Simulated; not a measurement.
Al4+, 9 electrons, occupied as [He] 2s1 2p5 3s1 (not the ground configuration). Method: non-relativistic Kohn-Sham, RPBE, spin-polarised, spherical densities, point nucleus; open shells are filled with parallel spins first; computed with a radial shooting solver on a logarithmic mesh with Libxc functionals.

Unscreened Slater integrals over Kohn-Sham orbitals (eV). They are taken over the spin-up orbitals.

integral     value
F0(3s,3s)   14.207
F0(3s,2p)   18.645
G1(3s,2p)   1.6399
F0(3s,2s)   18.453
G0(3s,2s)   1.2996
F0(3s,1s)   20.743
G0(3s,1s)  0.71039
F0(2p,2p)   45.858
F2(2p,2p)   21.365
F0(2p,2s)   43.475
G1(2p,2s)   25.894
F0(2p,1s)   63.837
G1(2p,1s)   9.0624
F0(2s,2s)   41.899
F0(2s,1s)   58.996
G0(2s,1s)   4.9496
F0(1s,1s)   212.82

Derived for the open shells (J is the average intra-shell exchange parameter used in DFT+U). 2p: J = F2/5 = 4.273 eV.

Cost: the run behind this took 0.12 s on one thread of Intel Xeon Platinum 8259CL. The host was shared with other jobs, which can slow a run.
